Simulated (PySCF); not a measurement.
# Calculated NMR data

[PySCF 2.14.0 with density-fitted response routines: GFN2-xTB structure; shielding tensors at PBE0/pcSseg-1 (GIAO); J: B3LYP/pcJ-1; no solvent model; no relativistic terms; averaged over atoms made equivalent by symmetry, fast rotation or ring inversion; one computed conformer]

Shifts are taken against calculated references (same method and geometry level): TMS for 1H (31.72 ppm), 13C (186.93 ppm). Multiplet labels drop J under 1 Hz and among equivalent protons, and merge close values. Unscaled 3J(H,H) run several per cent high. Splittings of carbon signals by F and P are missing where no couplings were computed. Where no couplings were computed, multiplicities follow the n + 1 count of equivalent neighbours, and m marks all less simple cases (inequivalent or close neighbours, rings, F or P nearby). One-bond C–F couplings are unscaled and too large by tens of Hz. Shifts are as computed. Against solution values, carbons near 30 ppm lie about +3 ppm off and those near 130 ppm about +5 ppm; carbons on Cl a further +6 ppm. Of 1211 compounds with measured shifts, 218 miss one by over three times the rms of a fit or turn the order of signals round; such compounds aren't used in these exercises. Carbons bonded to Cl come out too deshielded. OH and NH positions are gas-phase values without hydrogen bonding to other molecules.

Compound 1 (C₃H₅F). 1H NMR (600 MHz, computed): δ 4.59 (dtt, J = 70.1, 6.8, 2.6 Hz, 1H), 0.90 (m, 2H), 0.46 (m, 2H). 13C{1H} NMR (computed): δ 71.1 (CH, d, J = 282.3 Hz), 6.8 (CH2, d, J = 8.5 Hz). Structure: SMILES C1C(F)C1.

Compound 2 (C₇H₅ClNP). 1H NMR (600 MHz, computed): δ 8.32 (br s, 1H), 8.31 (m, 1H), 7.67 (m, 1H), 7.62 (m, 1H), 7.49 (m, 1H). 13C{1H} NMR (computed): δ 173.4 (C), 149.3 (C), 142.8 (C), 134.5 (CH), 130.2 (CH), 125.8 (CH), 116.3 (CH). Structure: SMILES Clc1[nH]c2ccccc2p1.

Compound 3 (C₇H₄ClFO₃). 1H NMR (600 MHz, computed): δ 7.50 (m, 1H), 5.95 (m, 1H), 5.53 (m, 1H), 5.15 (m, 1H). 13C{1H} NMR (computed): δ 173.7, 170.9, 162.0, 148.0, 115.0, 106.2, 99.2. Structure: SMILES C=COc1oc(F)cc(=O)c1Cl.

Wall time of the runs: B3LYP/pcJ-1 indirect spin-spin coupling (9 atoms), 18 s; PBE0/pcSseg-1 NMR shielding (3 runs, 9 to 16 atoms), 6.7 to 70 s each. They ran on one thread (processor not recorded). Each time covers all that its run computed.
